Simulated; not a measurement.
Calculated with an electronic-structure code (gas phase, PBE0-D4/def2-TZVP geometries, no zero-point term in ΔE). CBS: MP2 limit from def2 TZ/QZ plus the TZ coupled-cluster correction, frozen cores. For Ge outer-core shells are correlated without core-valence functions, which leaves a few kJ/mol of doubt a bond. Scalar relativity is left out up to krypton. Each species was taken in one conformer, which may not be the lowest.

`CC(=N)CCl` + `[NH2][GeH2][F]` → `C[NH][GeH2][F]` + `N=CCCl`  (substitution at a C–C bond)

```json
{"species": "`CC(=N)CCl`", "HF/def2-QZVPP energy (Eh)": "-631.13413"}
{"species": "`[NH2][GeH2][F]`", "HF/def2-QZVPP energy (Eh)": "-2231.75987"}
{"species": "`C[NH][GeH2][F]`", "HF/def2-QZVPP energy (Eh)": "-2270.79614"}
{"species": "`N=CCCl`", "HF/def2-QZVPP energy (Eh)": "-592.07492"}
```

Q: Work out ΔE.

A: ΔE = (-2270.79614) + (-592.07492) − (-631.13413) − (-2231.75987) = 0.02294 Eh = +60.2 kJ/mol. CCSD(T)/CBS gives +62.5 kJ/mol.

Largest T1 diagnostic among the species: 0.011.

Wall-clock times of runs on species here: PBE0-D4/def2-TZVP vibrational analysis (3 runs), 51 s to 1.9 min each. They ran on 2 to 4 threads of AMD EPYC 7R13 or Arm Neoverse V1. Shared hosts; development build.
